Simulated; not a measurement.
`CBBF` + `OC(F)(F)F` → `FBOC(F)(F)F` + `BC` at 500 K and 1 bar (cleavage of the B–B bond).

Calculated with an electronic-structure code (gas phase, PBE0-D4/def2-TZVP geometries, no zero-point term in ΔE). CBS: MP2 limit from def2 TZ/QZ plus the TZ coupled-cluster correction, frozen cores. This one scheme is used for every species. One conformer a species, not always the lowest.

```
      species  CCSD(T)/CBS energy (Eh)  H − E (kJ/mol)  S (J/(mol·K))
       `CBBF`               -190.46132           203.8          362.4
  `OC(F)(F)F`               -413.21409           107.2          331.6
`FBOC(F)(F)F`               -537.90160           135.6          398.3
         `BC`                -65.83255           172.2          281.8
```

H − E and S are ideal-gas, rigid-rotor, harmonic terms from PBE0-D4/def2-TZVP, for one conformer and one mirror image of each species. 1 Eh = 2625.50 kJ/mol, R = 8.31446 J/(mol·K).

Problem. By hand: ΔE, ΔH, ΔS and ΔG.

Solution. ΔE = (-537.90160) + (-65.83255) − (-190.46132) − (-413.21409) = -0.05874 Eh = -154.2 kJ/mol. Δ(H − E) = 135.6 + 172.2 − 203.8 − 107.2 = -3.2, so ΔH = -157.4 kJ/mol. ΔS = 398.3 + 281.8 − 362.4 − 331.6 = -13.9 J/(mol·K). ΔG = -157.4 − 500 × (-13.9)/1000 = -150.5 kJ/mol.

Problem. By hand: the equilibrium constant, and the temperature at which ΔG would vanish if ΔH and ΔS stayed fixed.

Solution. log₁₀ K = −ΔG/(RT ln 10) = 15.7. ΔG = 0 at ΔH/ΔS = 11324 K, far beyond where these terms or the molecules hold.

The number of gas molecules stays the same, so ΔS is small and ΔH decides. A doubt of 5 kJ/mol in ΔE shifts log₁₀ K by 0.5 here. Other conformers and mirror images would add mixing entropy, several J/(mol·K) or more a flexible species. These are equilibria of isolated gas molecules and say nothing of rates. Largest T1 diagnostic: 0.013 (customary marks: 0.02 for closed shells, 0.045 for open ones).

Wall-clock times of runs on species here (6 to 9 atoms): PBE0-D4/def2-TZVP relaxation (4 runs), 12 to 19 s each; PBE0-D4/def2-TZVP vibrational analysis (4 runs), 38 to 83 s each. They ran on 2 to 4 threads of Arm Neoverse V2 or Intel Xeon Platinum 8488C (where recorded). Some hosts were shared, and the program was a development build.
